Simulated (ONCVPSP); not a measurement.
Pseudopotential generation for indium: ONCV, PBE, scalar-relativistic.

- Element: In
- Generator: ONCVPSP 4.0.1
- Type: optimised norm-conserving Vanderbilt (ONCV)
- Functional: PBE
- Relativity: scalar-relativistic
- Frozen core: [Kr]
- Valence charge: 13
- Reference configuration: 4d10 5s2 5p1
- Partial waves: 5s: rc 1.70 bohr, ncon 4, nbas 7, qcut 3.7 1/bohr, 2 projectors, debl 2.4 Ha; 5p: rc 2.70 bohr, ncon 3, nbas 7, qcut 3.7 1/bohr, 2 projectors, debl 3.7 Ha; 4d: rc 1.45 bohr, ncon 4, nbas 8, qcut 10.4 1/bohr, 2 projectors, debl 3.9 Ha
- Local potential: polynomial inside 1.15 bohr (lpopt 5, dvloc0 0 Ha)
- Core correction: Teter function, fcfact 1.75, rcfact 1.1

**Question.** Does this generation succeed?

**Answer.** No. ONCVPSP 4.0.1 stopped with "optimize: ERROR ps0norm > uunorm, code will stop": the continuity conditions at rc already need more norm inside rc than the all-electron wave has, so norm conservation cannot be met. It happened in the s channel.

Time and hardware: the ONCVPSP run behind this lasted 0.4 s of wall time on one thread (processor not recorded).
